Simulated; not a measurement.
Species: At1.875+. Configuration: [Xe] 4f(up 7, down 6.125) 5d10 6s2 6p4 (fractional occupations, a model configuration).

All-electron calculation, scalar-relativistic Kohn-Sham, BLYP, spin-polarised, spherical densities, point nucleus; open shells are filled with parallel spins first (spin-orbit coupling, left out, can overturn this in heavy ions). Program: a radial shooting solver on a logarithmic mesh with Libxc functionals.

Energy parts (hartree):
part                       energy
total                 -22861.7192
kinetic                26140.0690
electron-nucleus      -57202.4672
Hartree                 8611.1975
exchange-correlation    -410.5185

Orbitals (lengths in bohr, moments of r in powers of bohr):
1s up: occ. 1; eigenvalue (hartree) -3527.634; <r> 0.01527
1s down: occ. 1; eigenvalue (hartree) -3527.632; <r> 0.01527
2s up: occ. 1; eigenvalue (hartree) -640.7262; <r> 0.06428
2s down: occ. 1; eigenvalue (hartree) -640.7242; <r> 0.06428
2p up: occ. 3; eigenvalue (hartree) -544.9607; <r> 0.05883
2p down: occ. 3; eigenvalue (hartree) -544.9583; <r> 0.05883
3s up: occ. 1; eigenvalue (hartree) -157.5135; <r> 0.1659
3s down: occ. 1; eigenvalue (hartree) -157.4820; <r> 0.1658
3p up: occ. 3; eigenvalue (hartree) -130.3574; <r> 0.1685
3p down: occ. 3; eigenvalue (hartree) -130.3248; <r> 0.1685
3d up: occ. 5; eigenvalue (hartree) -103.9716; <r> 0.1528
3d down: occ. 5; eigenvalue (hartree) -103.9462; <r> 0.1528
4s up: occ. 1; eigenvalue (hartree) -38.15472; <r> 0.3624
4s down: occ. 1; eigenvalue (hartree) -38.10444; <r> 0.3624
4p up: occ. 3; eigenvalue (hartree) -29.23562; <r> 0.3872
4p down: occ. 3; eigenvalue (hartree) -29.18786; <r> 0.3873
4d up: occ. 5; eigenvalue (hartree) -19.33499; <r> 0.4043
4d down: occ. 5; eigenvalue (hartree) -19.28839; <r> 0.4044
4f up: occ. 7; eigenvalue (hartree) -8.52814; <r> 0.4124
4f down: occ. 6.125; eigenvalue (hartree) -8.47893; <r> 0.4128
5s up: occ. 1; eigenvalue (hartree) -7.88176; <r> 0.7793
5s down: occ. 1; eigenvalue (hartree) -7.86243; <r> 0.7799
5p up: occ. 3; eigenvalue (hartree) -5.25896; <r> 0.8809
5p down: occ. 3; eigenvalue (hartree) -5.24399; <r> 0.8813
5d up: occ. 5; eigenvalue (hartree) -2.33653; <r> 1.086
5d down: occ. 5; eigenvalue (hartree) -2.32116; <r> 1.084
6s up: occ. 1; eigenvalue (hartree) -1.42555; <r> 1.838
6s down: occ. 1; eigenvalue (hartree) -1.38188; <r> 1.832
6p up: occ. 3; eigenvalue (hartree) -0.87678; <r> 2.281
6p down: occ. 1; eigenvalue (hartree) -0.83002; <r> 2.302

The highest occupied level is 6p down at -22.586 eV. Spin moment in Bohr magnetons: 2.875. The density falls to 0.001 e/bohr^3 at r = 4.07 bohr. Summed over all electrons, <r^2> = 57.52 bohr^2, which gives a Langevin (diamagnetic) susceptibility term of -45.6 x 10^-6 cm^3/mol.

Cost: the calculation behind this took 0.44 s of wall time on one thread (processor not recorded).
